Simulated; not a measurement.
Values are calculated unless marked as measured or tabulated.
Rf IV, 101 electrons, occupied as [Rn] 5f13.5 7s1.5 (fractional occupations, a model configuration).

Level of theory: scalar-relativistic Kohn-Sham, PBEsol, spin-unpolarised, spherical densities, point nucleus (a radial shooting solver on a logarithmic mesh with Libxc functionals).

Energy parts (eV):
part                       energy
total                 -1048020.12
kinetic                1322230.05
electron-nucleus      -2732924.07
Hartree                 378555.93
exchange-correlation    -15882.02

Orbitals (lengths in bohr, moments of r in powers of bohr):
orbital  occ.  eigenvalue (eV)      <r^2>
1s          2        -158300.3  0.0001798
2s          2        -31133.99   0.002644
2p          6        -24438.58   0.002578
3s          2        -8180.657    0.01706
3p          6        -6374.731    0.01950
3d         10        -5121.604    0.01646
4s          2        -2253.387    0.07687
4p          6        -1668.043    0.09392
4d         10        -1190.530     0.1013
4f         14        -720.1749    0.09408
5s          2        -559.3852     0.3069
5p          6        -369.3473     0.4034
5d         10        -202.3051     0.5361
6s          2        -109.6478      1.421
6p          6         -64.1083      2.253
5f       13.5         -49.8273      1.014
7s        1.5         -29.1360      7.749

The highest occupied level is 7s at -29.136 eV. Summed over all electrons, <r^2> = 53.44 bohr^2, which gives a Langevin (diamagnetic) susceptibility term of -42.3 x 10^-6 cm^3/mol.

The run behind this took 0.27 s of wall time on one thread (processor not recorded).
